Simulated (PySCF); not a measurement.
Method: TPSSh-D3(BJ)/def2-TZVP // PBE-D3(BJ)/def2-SVP run with PySCF. All species are isolated molecules in the gas phase. One relaxed conformer stands for a flexible species; it need not be the lowest. 

Reference species: [Zr(N(CH3)2)3(Br)] (neutral, multiplicity 1).

```
Quantity                                 Result
-------------------------------------  --------
HOMO–LUMO gap                           5.05 eV
charge on the central atom (Mulliken)    1.19 e
LUMO                                   -0.77 eV
HOMO                                   -5.82 eV
```

Changed species: [Zr(Br)4] (4 of 4 N(CH3)2 replaced by Br; the reference has 1 of 4 N(CH3)2 replaced by Br).

What does the change do to the HOMO–LUMO gap, charge on the central atom (Mulliken), LUMO and HOMO?

the HOMO–LUMO gap falls by 0.10 eV, to 4.95 eV; the charge on the central atom (Mulliken) rises by 0.09 e, to 1.28 e; the LUMO falls by 2.55 eV, to -3.32 eV; the HOMO drops by 2.45 eV, to -8.27 eV.
